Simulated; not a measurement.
Isolated molecules relaxed with PBE0-D4/def2-TZVP; ΔE leaves out vibrations. CCSD(T)/CBS adds triple-zeta CCSD(T) − MP2 to the extrapolated MP2 energy (def2 sets, frozen cores). Functionals use def2-TZVPP. B3LYP here is the variant with VWN-RPA as its local correlation; programs differ in this. Each species was taken in one conformer, which may not be the lowest.

Reaction (formal exchange of groups at a B–B bond): `CB([SiH3])BS` + `COC(C)C` → `CC(C)OBS` + `CB(C)[SiH3]`

**Question.** Is it downhill or uphill in electronic energy at CCSD(T)/CBS, and by how much? (Estimate.)

**Answer.** The calculation gave: Downhill: ΔE = -52.6 kcal/mol.

**Question.** What do these levels give: r2SCAN-D4, PBE0-D4, B3LYP-D4, ωB97X-V, r2SCAN, CCSD/CBS(def2)? (Estimate.)

**Answer.** Computed: r2SCAN-D4 -51.9, PBE0-D4 -50.8, B3LYP-D4 -51.7, ωB97X-V -51.8, r2SCAN -52.0, CCSD/CBS(def2) -52.9 kcal/mol.

Largest T1 diagnostic among the species: 0.014.

From PBE to PBE0 (25 % exact exchange), in def2-TZVPP and without D4, ΔE moves by −1.2 kcal/mol.

Wall times of runs on species here: PBE0-D4/def2-TZVP vibrational analysis (2 runs), 1.8 to 3.2 min each. They ran on 4 threads of Arm Neoverse V2. Shared hosts; development build.
